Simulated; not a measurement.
Dispersion coefficients C6 (hartree bohr^6) between ground-configuration atoms and ions, from the Casimir-Polder integral (3/pi) of alpha_A(iw) alpha_B(iw). Method: non-relativistic Kohn-Sham, LDA (Slater exchange, Perdew-Wang correlation), spin-polarised, spherical densities, point nucleus; open shells are filled with parallel spins first (spin-orbit coupling, left out, can overturn this in heavy ions); computed with a radial shooting solver on a logarithmic mesh with Libxc functionals. Response by self-consistent Sternheimer equations with the Hartree and adiabatic LDA kernel. For heavy and open-shell atoms this level of theory can miss by tens of per cent.

\begin{tabular}{lrrrrrrrrr}
C6 & Ag & Ti+ & Cl & Zn2+ & N3+ & Rh2+ & Si3+ & Pd & Zn \\ \hline
Ag & 423.2 &  &  &  &  &  &  &  &  \\
Ti+ & 336.7 & 269.6 &  &  &  &  &  &  &  \\
Cl & 193.0 & 150.0 & 100.5 &  &  &  &  &  &  \\
Zn2+ & 45.51 & 34.10 & 25.40 & 7.784 &  &  &  &  &  \\
N3+ & 27.16 & 20.97 & 14.37 & 3.747 & 2.065 &  &  &  &  \\
Rh2+ & 107.9 & 81.66 & 59.52 & 17.19 & 8.696 & 38.76 &  &  &  \\
Si3+ & 69.72 & 54.99 & 34.21 & 8.239 & 4.844 & 19.44 & 12.07 &  &  \\
Pd & 286.1 & 224.0 & 141.3 & 35.59 & 20.14 & 83.12 & 49.14 & 203.4 &  \\
Zn & 341.7 & 272.3 & 158.6 & 36.73 & 22.29 & 87.59 & 57.31 & 232.8 & 278.8 \\
\end{tabular}

Static polarisabilities (bohr^3): Ag ([Kr] 4d10 5s1) 53.70, Ti+ ([Ar] 3d2 4s1) 43.72, Cl ([Ne] 3s2 3p5) 15.81, Zn2+ ([Ar] 3d10) 2.897, N3+ ([He] 2s2) 2.108, Rh2+ ([Kr] 4d7) 7.313, Si3+ ([Ne] 3s1) 6.635, Pd ([Kr] 4d10) 28.39, Zn ([Ar] 3d10 4s2) 38.53. The combination rule 2 Ca Cb / ((alpha_b/alpha_a) Ca + (alpha_a/alpha_b) Cb) gives 21.73 for N3+-Zn, against 22.29 from the integral.

Run times: 9 timed runs behind this took 0.19 to 1.5 s of wall time each (median 0.75 s), on one thread (processor not recorded).
